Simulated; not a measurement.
No+, 101 electrons, occupied as [Xe] 4f14 5d10 5f14 6s1 6p6 7s1 7p1 (not the ground configuration).

Calculated with a radial shooting solver on a logarithmic mesh with Libxc functionals: Dirac Kohn-Sham, PBEsol, spin-unpolarised, spherical densities, finite nucleus; open shells are shared between the two j in proportion to 2j + 1; Fermi nuclear charge, rms radius 5.9 fm (estimated from 0.836 A^(1/3) + 0.57 fm).

Energy parts (eV):
| part | energy |
|---|---|
| total | -999976.67 |
| kinetic | 1305768.73 |
| electron-nucleus | -2656441.54 |
| Hartree | 366319.43 |
| exchange-correlation | -15623.28 |

Orbitals (lengths in bohr, moments of r in powers of bohr; r(90%) holds 90 % of the orbital's charge):
orbital      occ.  eigenvalue (eV)  r(90%)  small-component weight
1s1/2           2        -149437.2  0.0218                1.63e-01
2s1/2           2        -29081.82  0.0765                3.92e-02
2p1/2           2        -28198.64  0.0654                3.96e-02
2p3/2           4        -21715.80  0.0810                3.18e-02
3s1/2           2        -7580.415   0.186                1.37e-02
3p1/2           2        -7163.825   0.178                1.37e-02
3p3/2           4        -5630.423   0.207                1.14e-02
3d3/2           4        -4974.715   0.184                1.13e-02
3d5/2           6        -4684.719   0.191                1.07e-02
4s1/2           2        -2048.639   0.387                5.16e-03
4p1/2           2        -1852.469   0.387                5.07e-03
4p3/2           4        -1432.454   0.441                4.18e-03
4d3/2           4        -1123.182   0.442                3.96e-03
4d5/2           6        -1049.502   0.458                3.76e-03
4f5/2           6        -641.7609   0.448                3.42e-03
4f7/2           8        -621.0506   0.455                3.34e-03
5s1/2           2        -483.8239   0.770                1.82e-03
5p1/2           2        -401.4548   0.797                1.72e-03
5p3/2           4        -290.6611   0.915                1.37e-03
5d3/2           4        -170.2489    1.02                1.15e-03
5d5/2           6        -154.0013    1.06                1.07e-03
6s1/2           1         -77.5935    1.71                4.43e-04
6p1/2           2         -52.6071    1.91                3.58e-04
6p3/2           4         -35.2269    2.32                2.44e-04
5f5/2           6         -21.3738    1.60                5.98e-04
5f7/2           8         -18.9636    1.67                5.66e-04
7s1/2           1         -12.4072    4.59                6.05e-05
6d3/2           0         -10.1879    3.84                9.69e-05
6d5/2           0          -9.2384    4.11                8.36e-05
7p1/2    0.333333          -8.0505    5.64                3.90e-05
7p3/2    0.666667          -6.4389    6.56                2.93e-05

The highest occupied level is 7p3/2 at -6.439 eV. The configuration is held as typed, so some empty levels lie below it. The density falls to 0.001 e/bohr^3 at r = 4.94 bohr. Summed over all electrons, <r^2> = 80.28 bohr^2, which gives a Langevin (diamagnetic) susceptibility term of -63.6 x 10^-6 cm^3/mol.

The run behind this took 0.26 s on one thread (processor not recorded).
